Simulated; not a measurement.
S3+, 13 electrons, occupied as [Ne] 3s2 4s1 (not the ground configuration).

Method: scalar-relativistic Kohn-Sham, BLYP, spin-polarised, spherical densities, finite nucleus; open shells are filled with parallel spins first; Fermi nuclear charge, rms radius 3.2611 fm; computed with a radial shooting solver on a logarithmic mesh with Libxc functionals.

Energy parts (hartree):
| part | energy |
|---|---|
| total | -395.94841 |
| kinetic | 397.56661 |
| electron-nucleus | -921.57825 |
| Hartree | 152.38596 |
| exchange-correlation | -24.32273 |

Orbitals (lengths in bohr, moments of r in powers of bohr; <r^-3> diverges for s and p1/2; r(90%) holds 90 % of the orbital's charge):
| orbital | occ. | eigenvalue (hartree) | <r^4> | <r^-3> | r(90%) | <r^2> |
|---|---|---|---|---|---|---|
| 1s up | 1 | -90.38623 | 0.0004120 | - | 0.173 | 0.01263 |
| 1s down | 1 | -90.38367 | 0.0004120 | - | 0.173 | 0.01263 |
| 2s up | 1 | -9.60328 | 0.1333 | - | 0.749 | 0.2714 |
| 2s down | 1 | -9.60016 | 0.1331 | - | 0.748 | 0.2713 |
| 2p up | 3 | -7.59149 | 0.1252 | 82.33 | 0.733 | 0.2417 |
| 2p down | 3 | -7.58838 | 0.1250 | 82.34 | 0.732 | 0.2416 |
| 3s up | 1 | -2.10438 | 9.781 | - | 2.19 | 2.506 |
| 3s down | 1 | -2.09771 | 9.700 | - | 2.19 | 2.504 |
| 4s up | 1 | -0.81862 | 216.4 | - | 4.72 | 12.43 |

The highest occupied level is 4s up at -22.276 eV. The density falls to 0.001 e/bohr^3 at r = 4.28 bohr. The spin density at the nucleus is 3.603 e/bohr^3 (1s 0.044, 2s -0.001, 3s 0.070, 4s 3.490).

Time and hardware: the calculation behind this took 0.18 s of wall time on one thread of Arm Neoverse V1. The host was shared with other jobs.
